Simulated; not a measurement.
Values are calculated unless marked as measured or tabulated.
The protactinium ion Pa55+, 36 electrons, occupied as [Ar] 3d10 4s2 4p5 5p1 (not the ground configuration). Code: a radial shooting solver on a logarithmic mesh with Libxc functionals. Model: scalar-relativistic Kohn-Sham, PBE, spin-polarised, spherical densities, finite nucleus; open shells are filled with parallel spins first (spin-orbit coupling, left out, can overturn this in heavy ions); Fermi nuclear charge, rms radius 5.6995 fm.

Radial electron density D(r) = 4 pi r^2 rho(r):

```
   r/bohr * D(r) (the largest magnitude, 176, reaches the edge; | marks zero)
 0.001952 |              *
 0.002218 |                *
 0.002521 |                   *
 0.002865 |                     *
 0.003256 |                        *
 0.003672 |                           *
 0.004173 |                              *
 0.004743 |                                 *
  0.00539 |                                   *
 0.006127 |                                     *
 0.006963 |                                       *
 0.007851 |                                        *
 0.008923 |                                        *
  0.01014 |                                        *
  0.01153 |                                       *
   0.0131 |                                     *
  0.01477 |                                    *
  0.01679 |                                   *
  0.01908 |                                   *
  0.02169 |                                     *
  0.02465 |                                        *
  0.02801 |                                            *
  0.03158 |                                                *
   0.0359 |                                                    *
   0.0408 |                                                      *
  0.04637 |                                                     *
   0.0527 |                                                  *
   0.0599 |                                             *
  0.06753 |                                         *
  0.07676 |                                       *
  0.08724 |                                         *
  0.09915 |                                             *
   0.1127 |                                                *
   0.1271 |                                                *
   0.1444 |                                           *
   0.1641 |                                  *
   0.1865 |                         *
    0.212 |                 *
    0.241 |              *
   0.2717 |             *
   0.3088 |           *
   0.3509 |        *
   0.3989 |     *
   0.4533 |  *
   0.5152 | *
   0.5809 |*
   0.6603 |*
   0.7504 *
   0.8529 *
   0.9694 *
    1.102 *
    1.242 *
```

D(r) has 3 maxima, at r = 0.00878, 0.0421, 0.120 bohr, and minima at 0.0176, 0.0774 bohr, inside which lie 1.85, 10.78 electrons.

Time and hardware: the calculation behind this needed 0.14 s (wall time) on one thread (processor not recorded).
